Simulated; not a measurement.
A made-up structure of CH₂OSSi, singlet:

```tsv
atom	x (Å)	y (Å)	z (Å)
O1	1.3126	0.7238	0.0629
C2	-1.0574	-0.4542	-0.8118
Si3	0.1985	0.0528	0.3859
S4	-1.6296	-1.9731	-1.5900
H5	1.4641	1.4647	0.6597
H6	-0.3717	0.3852	1.6432
```

It is relaxed with PBE-D4/def2-SVP and then PBE0-D4/def2-TZVP. Atoms count as bonded within 1.22 times the sum of their covalent radii (H–H: 0.88 Å). The end point is not checked to be a true minimum.

(1) Does its bonding change? (Judge from chemistry; the calculation decides.)

Results:

(1) Computed: No: no bond forms or breaks.

Where it ends: The first stage lowers the energy by 4.33 eV in 14 steps. It ends as CH₂OSSi ([OH][SiH][C][S]):
| atom | x (Å) | y (Å) | z (Å) |
| --- | --- | --- | --- |
| O1 | 1.4779 | 0.7108 | 0.1892 |
| C2 | -0.8784 | -0.6850 | -0.6472 |
| Si3 | 0.2639 | -0.2946 | 0.6791 |
| S4 | -1.6370 | -1.5028 | -1.7121 |
| H5 | 1.2835 | 1.6468 | 0.1092 |
| H6 | -0.5934 | 0.3239 | 1.7316 |

Labels in which every atom is bracketed show which atoms are joined, not bond orders.

For scale, one of the runs: PBE0-D4/def2-TZVP relaxation, 148 basis functions, launched by `dft run in.yaml --threads 2 --pin off --events-out ev --progress --plain --max-ram 4352MiB`. Hardware: 2 CPU threads of an Arm Neoverse V2, shared host. Wall time about 30 s.
